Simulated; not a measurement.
Reaction (formal exchange of groups at a Te–C bond): `[TeH]C1[O][AlH][SiH2]1` + `NBO` → `NB(O)[TeH]` + `C1[O][AlH][SiH2]1`

Program: an electronic-structure code. Geometries: PBE0-D4/def2-TZVP. ΔE: electronic, gas phase. CBS: MP2 limit from def2 TZ/QZ plus the TZ coupled-cluster correction, frozen cores. This one scheme is used for every species. Functionals use def2-TZVPP. Elements past krypton have def2 core potentials. For Te outer-core shells are correlated without core-valence functions, which leaves a few kJ/mol of doubt a bond. One conformer a species, not always the lowest.

```csv
species,r2SCAN-D4 energy (Eh)
`[TeH]C1[O][AlH][SiH2]1`,-916.33729
`NBO`,-157.30868
`NB(O)[TeH]`,-425.45556
`C1[O][AlH][SiH2]1`,-648.21132
```

Work out ΔE.

ΔE = (-425.45556) + (-648.21132) − (-916.33729) − (-157.30868) = -0.02091 Eh = -54.9 kJ/mol. CCSD(T)/CBS gives -49.6 kJ/mol.

Largest T1 diagnostic among the species: 0.016.

From PBE to PBE0 (25 % exact exchange), in def2-TZVPP and without D4, ΔE moves by −5.6 kJ/mol. The D4 term adds +6.0 kJ/mol with B3LYP and +3.3 kJ/mol with PBE0; it sums over pairs of atoms, weighted by their polarisabilities, and B3LYP, whose exchange is more repulsive, gets the larger term.

B3LYP here is the variant with VWN-RPA as its local correlation; programs differ in this.

Wall-clock times of runs on species here (7 to 10 atoms): PBE0-D4/def2-TZVPP single point (4 runs), 1.8 to 4.9 s each on 2 to 4 threads; PBE0-D4/def2-TZVP vibrational analysis (3 runs), 62 s to 1.7 min each on 2 threads. They ran on various AMD EPYC, Arm Neoverse and Intel Xeon processors (where recorded). Some hosts were shared, and the program was a development build.
